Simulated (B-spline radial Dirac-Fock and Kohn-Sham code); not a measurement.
Binding energies of No⁶¹⁺

System: the No⁶¹⁺ ion, [Kr] 4d5; nuclear rms radius 5.8989 fm (A = 259).

Input file task.json (cfg lists n, l and occupation; rrms is the nuclear radius in fm):

```json
{"items": [{
  "Z": 102,
  "q": 61,
  "cfg": [[1, 0, 2], [2, 0, 2], [2, 1, 6], [3, 0, 2], [3, 1, 6], [3, 2, 10], [4, 0, 2], [4, 1, 6], [4, 2, 5]],
  "A": 259,
  "rrms": 5.8989,
  "do": ["binding"]
}]}
```

Command: `python xray_run.py task.json out`

Calculated with a radial B-spline solver, using relaxed Dirac-Fock hole states (ΔSCF) with Breit and QED corrections and a finite nucleus. No correlation. Energies are counted from the vacuum level.

All terms are in eV, carry their sign (relaxation lowers the binding energy) and add up to the binding energy; ⟨r⟩ is the mean radius of the orbital in the initial state.

| subshell | −ε (Koopmans) | relaxation | Gaunt | retardation | QED | binding energy | ⟨r⟩ (bohr) |
| --- | --- | --- | --- | --- | --- | --- | --- |
| 1s | 153935.3 | -76.15 | -772.37 | 75.89 | -372.20 | 152790.5 | 0.012 |
| 2s | 32998.7 | -31.02 | -102.11 | 8.53 | -66.24 | 32807.9 | 0.048 |
| 2p1/2 | 32037.7 | -37.41 | -167.65 | 14.26 | -9.06 | 31837.9 | 0.038 |
| 2p3/2 | 25539.6 | -29.34 | -100.39 | 25.13 | -9.50 | 25425.5 | 0.050 |
| 3s | 11190.1 | -8.42 | -23.18 | 2.15 | -15.84 | 11144.8 | 0.124 |
| 3p1/2 | 10758.5 | -9.69 | -36.51 | 2.59 | -2.69 | 10712.2 | 0.116 |
| 3p3/2 | 9166.7 | -7.29 | -21.85 | 5.65 | -2.83 | 9140.4 | 0.135 |
| 3d3/2 | 8518.3 | -9.74 | -16.32 | 1.60 | 0.93 | 8494.8 | 0.116 |
| 3d5/2 | 8217.4 | -8.84 | -11.86 | 1.77 | 0.22 | 8198.7 | 0.122 |
| 4s | 5172.9 | -1.37 | -7.74 | 0.84 | -5.15 | 5159.5 | 0.252 |
| 4p1/2 | 4968.0 | -1.55 | -11.73 | 0.93 | -0.84 | 4954.8 | 0.247 |
| 4p3/2 | 4441.6 | -1.15 | -7.05 | 2.00 | -0.95 | 4434.4 | 0.276 |
| 4d | 4092.4 | -1.27 | -4.23 | 0.73 | 0.13 | 4087.8 | 0.271 |

For the deepest level, K (1s), the Breit terms make up -0.456 % of the binding energy, QED -0.244 % and orbital relaxation -0.050 %.

Spin-orbit splittings: 2p 6412.4 eV, 3p 1571.8 eV, 3d 296.1 eV, 4p 520.4 eV.

Going to the tabulated ground configuration of the next ion removes an electron from N4,5 (4d), computed at 4087.8 eV. NIST lists 4045 ± 12 eV as the ionisation energy of this species (theoretical), -42.76 eV from the computed value. Where a p, d or f shell is open in either ion the computed value averages over both j values and all terms, while the table refers to the lowest levels; that difference holds spin-orbit splitting (largest in heavy or highly charged ions), term energies where several electrons share open shells, and correlation, and it can reach 10 % or more.
